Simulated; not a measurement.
Results of a calculation; reference values are marked as such.
Q: All-electron atom: Lr XXXII in [Xe] 4f14 5d4 (the NIST ground configuration). Level of theory: Dirac Kohn-Sham, BLYP, spin-unpolarised, spherical densities, finite nucleus; open shells fill j = l - 1/2 first; Fermi nuclear charge, rms radius 5.95 fm (estimated from 0.836 A^(1/3) + 0.57 fm) (a radial shooting solver on a logarithmic mesh with Libxc functionals). Some entries of the table are withheld. Estimate them.

orbital  occ.  eigenvalue (eV)  <1/r> (bohr^-1)
1s1/2       2        -154186.2            152.6
2s1/2       2        -30865.55              (1)
2p1/2       2        -29969.26            39.88
2p3/2       4        -23137.57            26.01
3s1/2       2        -8734.472            14.23
3p1/2       2        -8311.527              (2)
3p3/2       4        -6688.465              (3)
3d3/2       4        -6025.380              (4)
3d5/2       6        -5720.913              (5)
4s1/2       2        -3006.250            6.132
4p1/2       2        -2806.373            6.036
4p3/2       4        -2353.709            4.776
4d3/2       4        -2039.614            4.612
4d5/2       6        -1959.985            4.385
4f5/2       6        -1548.198            4.169
4f7/2       8        -1525.277            4.084
5s1/2       2        -1329.610            2.941
5p1/2       2        -1241.583            2.854
5p3/2       4        -1101.652            2.404
5d3/2       4              (6)              (7)
5d5/2       0              (8)              (9)

A: 
(1) 2s1/2 <1/r> (bohr^-1): 39.72
(2) 3p1/2 <1/r> (bohr^-1): 14.18
(3) 3p3/2 <1/r> (bohr^-1): 10.49
(4) 3d3/2 <1/r> (bohr^-1): 10.39
(5) 3d5/2 <1/r> (bohr^-1): 9.747
(6) 5d3/2 eigenvalue (eV): -966.6589
(7) 5d3/2 <1/r> (bohr^-1): 2.263
(8) 5d5/2 eigenvalue (eV): -942.5465
(9) 5d5/2 <1/r> (bohr^-1): 2.184

The run behind this took 0.15 s on one thread (processor not recorded).
